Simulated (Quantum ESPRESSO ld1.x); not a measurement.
Fm80+, configuration [Ar] 4s2 (not the ground configuration). All-electron calculation, scalar-relativistic Kohn-Sham, relativistic LDA (MacDonald-Vosko exchange, VWN5 correlation), spin-unpolarised, spherical densities, point nucleus. Program: ld1.x of Quantum ESPRESSO 7.5.

Unscreened Slater integrals over Kohn-Sham orbitals (eV).

| integral | value |
|---|---|
| F0(4s,4s) | 102.95 |
| F0(4s,3p) | 125.24 |
| G1(4s,3p) | 13.619 |
| F0(4s,3s) | 126.00 |
| G0(4s,3s) | 10.488 |
| F0(4s,2p) | 145.33 |
| G1(4s,2p) | 8.4883 |
| F0(4s,2s) | 144.76 |
| G0(4s,2s) | 6.6827 |
| F0(3p,3p) | 191.52 |
| F2(3p,3p) | 94.855 |
| F0(3p,3s) | 193.94 |
| G1(3p,3s) | 125.97 |
| F0(3p,2p) | 254.23 |
| F2(3p,2p) | 65.916 |
| G0(3p,2p) | 26.960 |
| G2(3p,2p) | 29.790 |
| F0(3p,2s) | 250.70 |
| G1(3p,2s) | 21.869 |
| F0(3s,3s) | 196.94 |
| F0(3s,2p) | 256.37 |
| G1(3s,2p) | 27.801 |
| F0(3s,2s) | 254.75 |
| G0(3s,2s) | 22.724 |
| F0(2p,2p) | 518.59 |
| F2(2p,2p) | 242.76 |
| F0(2p,2s) | 501.18 |
| G1(2p,2s) | 294.71 |
| F0(2s,2s) | 492.71 |

Cost: the run behind this took 1.4 s (wall time) on one thread (processor not recorded).
